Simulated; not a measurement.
The copper ion Cu+, 28 electrons, occupied as [Ar] 3d10. Calculated with a radial shooting solver on a logarithmic mesh with Libxc functionals: scalar-relativistic Kohn-Sham, MS2 meta-GGA, spin-polarised, spherical densities, finite nucleus; meta-GGA in the generalised Kohn-Sham scheme; Fermi nuclear charge, rms radius 3.8823 fm.

X-ray form factor f0, the Fourier transform of the density (f0(0) = 28):

sin(theta)/lambda (1/angstrom)  f0 (electrons)
0.05                                    27.642
0.1                                     26.644
0.15                                    25.187
0.2                                     23.469
0.25                                    21.652
0.3                                     19.844
0.4                                     16.504
0.5                                     13.715
0.6                                     11.527
0.8                                      8.681
1                                        7.170
1.25                                     6.103
1.5                                      5.300
2                                        3.846

Time and hardware: the run behind this took 0.12 s (wall time) on one thread of Arm Neoverse V2. The host was shared, so the time is rough.
